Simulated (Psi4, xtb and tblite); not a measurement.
Torsional profile of triphenyltriazine, C21H15N3, SMILES c1cccc(c1)-c1nc(nc(-c2ccccc2)n1)-c1ccccc1, singlet. Scanned: dihedral N6–C5–C4–C3; all other coordinates were relaxed at GFN2-xTB. Points at φ and −φ are mirror images. Heavy atoms are numbered in the order of the SMILES c1ccc(-c2nc(-c3ccccc3)nc(-c3ccccc3)n2)cc1, hydrogens after them in the order of the atoms that carry them; the mirror image has the same energies with the sign of each dihedral reversed.

- PBE/def2-SVP // GFN2-xTB (Psi4)
- GFN2-xTB (xtb and tblite)
- PBE-D3(BJ)/def2-SVP // GFN2-xTB (Psi4)

Energies relative to the lowest point of each profile, in kJ/mol:

```tsv
φ / °	PBE/def2-SVP	GFN2-xTB
-160	2.6	0.9
-140	10.5	5.2
-120	22.8	12.5
-100	33.7	18.4
-80	33.8	18.4
-60	23.2	12.6
-40	10.6	5.3
20	2.7	0.9
80	33.8	18.4
120	22.8	12.5
160	2.6	0.9
180	0.0	0.0
```

Task: Predict the corresponding PBE-D3(BJ)/def2-SVP column.

Result: -160: 2.8; -140: 11.0; -120: 23.8; -100: 35.2; -80: 35.2; -60: 24.2; -40: 11.2; 20: 2.9; 80: 35.2; 120: 23.8; 160: 2.8; 180: 0.0 (kJ/mol).
